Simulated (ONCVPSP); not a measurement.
## Logarithmic derivatives: W (Z = 74), ONCV

W (Z = 74), optimised norm-conserving Vanderbilt (ONCV), made with ONCVPSP 4.0.1 (LDA (Perdew-Zunger), scalar-relativistic). Core [Xe] 4f14, reference 5d5 6s1. Waves: 6s: rc 2.75 bohr, ncon 4, nbas 8, qcut 1.9 1/bohr, 2 projectors, debl 1.8 Ha; p scattering state at 0.11 Ha: rc 2.95 bohr, ncon 4, nbas 7, qcut 2.8 1/bohr, 2 projectors, debl 1.6 Ha; 5d: rc 2.35 bohr, ncon 4, nbas 9, qcut 8.1 1/bohr, 2 projectors, debl 3.1 Ha. Local part: polynomial inside 1.90 bohr (lpopt 5, dvloc0 4 Ha). Core correction: none.

In the p channel the program set the typed energies aside and used 0.050, 1.650 Ha.

The phase is arctan(r·R′/R) of the radial function R(r), unwrapped; energies in Ha, scanned from -2 to 5 Ha. A pole is an energy at which the radial function vanishes at the test radius. The pseudo phase is shifted by a multiple of π to meet the all-electron one at the reference energy, and phase errors are pseudo minus all-electron; the curves can meet again beyond the range given. Levels narrower than the energy grid can be missing from the lists of poles.

```json
{"channel": "s", "radius (bohr)": "2.80", "reference energy (Ha)": "-0.20", "poles, all-electron": "0.82, 4.92", "poles, pseudo": "0.81, 2.63", "unbroken range about the reference energy with phases within 0.05 rad": "below 2.1", "phase error 1 Ha above the reference energy (rad)": "-0.001"}
{"channel": "p", "radius (bohr)": "2.99", "reference energy (Ha)": "0.05", "poles, all-electron": "-1.51, 1.22, 4.90", "poles, pseudo": "1.22, 3.02", "unbroken range about the reference energy with phases within 0.05 rad": "-1.4 to 2.2", "phase error 1 Ha above the reference energy (rad)": "-0.002"}
{"channel": "d", "radius (bohr)": "2.38", "reference energy (Ha)": "-0.13", "poles, all-electron": "0.37, 4.46", "poles, pseudo": "0.37, 4.46", "unbroken range about the reference energy with phases within 0.05 rad": "the whole range", "phase error 1 Ha above the reference energy (rad)": "+0.000"}
```

Note: no bound ghost flagged; GHOST(+) flagged for s at 71.1 eV.

Phases in the p channel:

```
E (Ha)  all-electron   pseudo
 -1.98         1.339   -1.784
 -1.62         1.206   -1.815
 -1.26        -1.828   -1.861
 -0.90        -1.925   -1.941
 -0.54        -2.107   -2.118
 -0.18        -2.722   -2.727
  0.18        -4.048   -4.049
  0.54        -4.481   -4.483
  0.90        -4.632   -4.635
  1.26        -4.720   -4.722
  1.62        -4.796   -4.796
  1.98        -4.893   -4.899
  2.34        -5.108   -5.272
  2.70        -6.240   -7.578
  3.06        -7.440   -7.874
  3.42        -7.657   -8.068
  3.78        -7.741   -8.839
  4.14        -7.789  -10.537
  4.50        -7.823  -10.791
  4.86        -7.851  -10.879
```

The ONCVPSP run behind this took 3.2 s on one thread (processor not recorded). The command was `oncvpsp.x < W.dat > W.out`.
